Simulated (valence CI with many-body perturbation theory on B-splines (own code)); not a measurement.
Mc LXVI: one-electron terms

Computed by valence CI with perturbative core correlation (CI+MBPT): four valence electrons over a frozen Dirac-Fock core [Kr] 4d10, radial functions for each j: 8 s, 8 p, 9 d, 9 f, 6 g, 3 h, 2 i, with the one-electron correlation potential Σ1, the two-electron term Σ2, the three-electron term Σ3, Breit, model QED; selected CI, second order for the rest, scaled by the run's own slope (own B-spline code, finite nucleus).

The last digits are not significant, and no measured levels were compared; by estimate large intervals hold to a few tenths of a per cent, small ones and those within an open d or f shell to about a per cent. Only levels of the ground parity were solved; by the run's estimate the other parity begins above the list, which can be wrong where configurations are misplaced. The start configuration was taken from a lighter ion of the sequence.

These are the spectroscopic orbitals of the CI (the correlating ones are not listed), shaped by the core and the other valence electrons. h is the expectation value of the core's Dirac-Fock operator, without the valence repulsion; Σ1 is computed up to l = 3 at one energy for each symmetry, that of its lowest orbital but kept below the first core excitation, so for empty shells it is not the orbital's own correlation shift; Breit and QED include the response of the core.

| Orbital | h (hartree) | Σ1 (cm⁻¹) | Breit (cm⁻¹) | QED (cm⁻¹) | ⟨r⟩ (bohr) |
| --- | --- | --- | --- | --- | --- |
| 5s1/2 | -142.77 | -24122 | 38002 | 25029 | 0.3721 |
| 6s1/2 | -91.742 | -8436 | 18642 | 12662 | 0.5803 |
| 7s1/2 | -64.032 | -4254 | 10598 | 7409 | 0.8316 |
| 5p1/2 | -138.38 | -24704 | 57206 | 6057 | 0.3718 |
| 6p1/2 | -89.405 | -8928 | 29311 | 3178 | 0.5817 |
| 7p1/2 | -62.633 | -4526 | 16411 | 1866 | 0.8370 |
| 5p3/2 | -122.5 | -15599 | 22288 | 6018 | 0.4235 |
| 6p3/2 | -81.091 | -6696 | 12082 | 3318 | 0.6433 |
| 7p3/2 | -57.712 | -3608 | 8648 | 2002 | 0.9101 |
| 5d3/2 | -115.99 | -17650 | 20486 | -680 | 0.4200 |
| 6d3/2 | -77.526 | -7578 | 11414 | -339 | 0.6458 |
| 7d3/2 | -55.553 | -4102 | 6944 | -194 | 0.9187 |
| 5d5/2 | -113.22 | -16051 | 13876 | 299 | 0.4316 |
| 6d5/2 | -76.024 | -6966 | 7655 | 200 | 0.6596 |
| 7d5/2 | -54.644 | -3781 | 4769 | 133 | 0.9348 |
| 4f5/2 | -174.14 | -34089 | 19866 | -3677 | 0.2142 |
| 5f5/2 | -105.94 | -18357 | 9096 | -1293 | 0.4142 |
| 4f7/2 | -172.11 | -31929 | 8941 | -2229 | 0.2183 |
| 5f7/2 | -105.06 | -17338 | 4408 | -720 | 0.4186 |
| 5g7/2 | -98.696 |  | 951 | -601 | 0.3860 |
| 5g9/2 | -98.386 |  | -906 | -353 | 0.3883 |

Among the shells of the start configuration 4f4, Σ1 is largest in size for 4f5/2, where it is 0.089 % of h.

Lowest root of each symmetry, sizes in configuration state functions:

| J | Parity | Roots | Reference | Variational | Second order | Change by selected CI (cm⁻¹) | Change by second order (cm⁻¹) |
| --- | --- | --- | --- | --- | --- | --- | --- |
| 0 | even | 4 | 14 | 9437 | 19659 | -13188 | -2 |
| 1 | even | 5 | 30 | 22567 | 10602 | -8140 | -4 |
| 2 | even | 11 | 52 | 24372 | 26637 | -9922 | -24 |
| 3 | even | 9 | 54 | 23058 | 38798 | -8457 | -73 |
| 4 | even | 12 | 59 | 23524 | 43092 | -8196 | -57 |
| 5 | even | 9 | 48 | 22981 | 41315 | -6797 | -61 |
| 6 | even | 9 | 39 | 23427 | 34204 | -7356 | -84 |
| 7 | even | 5 | 25 | 22867 | 24539 | -7114 | -42 |
| 8 | even | 5 | 18 | 23437 | 13167 | -7113 | -12 |
| 9 | even | 2 | 7 | 17727 | 8306 | -6736 | -7 |
| 10 | even | 2 | 3 | 13225 | 4181 | -7163 | -4 |

Cost: the run behind this took 3.5 min of wall time on one thread of Intel Xeon at 2.3 GHz. The host was shared with other jobs, which can slow a run.
